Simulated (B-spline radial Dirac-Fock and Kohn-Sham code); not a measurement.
Scattering functions of Os

System: atomic osmium, [Xe] 4f14 5d6 6s1 6p1 (an excited configuration).

Input of the calculation (task.json; shells as n, l, electrons):

```json
{"items": [{
  "Z": 76,
  "q": 0,
  "cfg": [[1, 0, 2], [2, 0, 2], [2, 1, 6], [3, 0, 2], [3, 1, 6], [3, 2, 10], [4, 0, 2], [4, 1, 6], [4, 2, 10], [4, 3, 14], [5, 0, 2], [5, 1, 6], [5, 2, 6], [6, 0, 1], [6, 1, 1]],
  "A": 192,
  "rrms": 5.4126,
  "do": ["scatter"],
  "s": [0.0, 0.05, 0.1, 0.15, 0.2, 0.25, 0.3, 0.35, 0.4, 0.45, 0.5, 0.6, 0.7, 0.8, 0.9, 1.0, 1.1, 1.2, 1.4, 1.6, 1.8, 2.0, 2.5, 3.0, 3.5, 4.0, 5.0, 6.0],
  "pz": [0, 0.1, 0.2, 0.3, 0.4, 0.5, 0.6, 0.8, 1.0, 1.2, 1.4, 1.6, 1.8, 2.0, 2.5, 3.0, 4.0, 5.0, 7.0, 10.0, 15.0, 20.0, 30.0, 40.0, 60.0, 100.0],
  "hv_scatter": [2000, 10000, 20000, 30000, 50000, 100000, 200000, 1000000]
}]}
```

Run with: `python xray_run.py task.json out`

These are calculated numbers from a radial atomic solver; the model is configuration-average Dirac-Fock orbitals. f₀ is the Fourier transform of the spherical electron density, S the Waller-Hartree incoherent function, and s = sin θ/λ.

```tsv
s (Å⁻¹)	f₀	S
0	76.000	0.000
0.05	74.654	1.700
0.1	71.611	4.633
0.15	68.017	7.449
0.2	64.284	10.055
0.25	60.591	12.525
0.3	57.044	14.899
0.35	53.702	17.183
0.4	50.591	19.379
0.45	47.714	21.479
0.5	45.059	23.469
0.6	40.334	27.058
0.7	36.246	30.132
0.8	32.659	32.812
0.9	29.499	35.231
1	26.734	37.467
1.1	24.344	39.556
1.2	22.312	41.519
1.4	19.190	45.131
1.6	17.036	48.378
1.8	15.482	51.252
2	14.238	53.734
2.5	11.542	58.404
3	9.141	61.587
3.5	7.288	63.953
4	6.058	65.816
5	4.785	68.560
6	4.038	70.445
```

f₀ starts at the number of electrons, 76, and has fallen to half at s ≈ 0.66 Å⁻¹. The sum of ⟨r²⟩ over the electrons is 80.29 bohr². It fixes the forward electron scattering factor, f_e(0) = (a₀/3)Σ⟨r²⟩ = 14.162 Å.
